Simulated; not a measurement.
Species: silicon monosulfide triplet, SiS (charge 0, triplet). SMILES: [Si]=S
Coordinates optimised at B3LYP-D3(BJ)/def2-TZVP:
```
Si
S 1 2.1916
```
Charge 0, spin multiplicity 3.

Wanted: vertical ionisation energy (to the doublet state of charge +1; each state is the SCF solution reached for its spin), in eV. Correlated levels leave the core frozen; radicals and triplets are spin-unrestricted; no spin-orbit term is included. Non-relativistic. CBS(X,Y): correlation extrapolated as X^-3; Hartree-Fock from the larger set.

```tsv
level	program	vertical ionisation energy (eV)
SVWN5/def2-TZVPD	unnamed code	…
r2SCAN/def2-TZVPD	unnamed code	…
PBE0/def2-TZVPD	unnamed code	…
BHLYP/def2-TZVPD	unnamed code	7.42
CAM-B3LYP/def2-TZVPD	unnamed code	7.49
CCSD/aug-cc-pV(D+d)Z	unnamed code	7.24
CCSD/def2-TZVPPD	unnamed code	7.35
CCSD/def2-QZVPPD	unnamed code	7.39
CCSD/CBS(def2-TZVPPD,def2-QZVPPD)	unnamed code	7.42
CCSD(T)/aug-cc-pV(D+d)Z	unnamed code	…
CCSD(T)/def2-SVPD	unnamed code	…
CCSD(T)/def2-TZVPPD	unnamed code	7.34
CCSD(T)/aug-cc-pV(Q+d)Z	unnamed code	7.39
CCSD(T)/CBS(def2-TZVPPD,def2-QZVPPD)	unnamed code	7.42
CCSD(T)/CBS(aug-cc-pV(T+d)Z,aug-cc-pV(Q+d)Z)	unnamed code	7.42
```

### Question
Complete the blanks.

### Answer

- SVWN5/def2-TZVPD, vertical ionisation energy (eV): 7.38
- r2SCAN/def2-TZVPD, vertical ionisation energy (eV): 7.57
- PBE0/def2-TZVPD, vertical ionisation energy (eV): 7.53
- CCSD(T)/aug-cc-pV(D+d)Z, vertical ionisation energy (eV): 7.22
- CCSD(T)/def2-SVPD, vertical ionisation energy (eV): 7.23
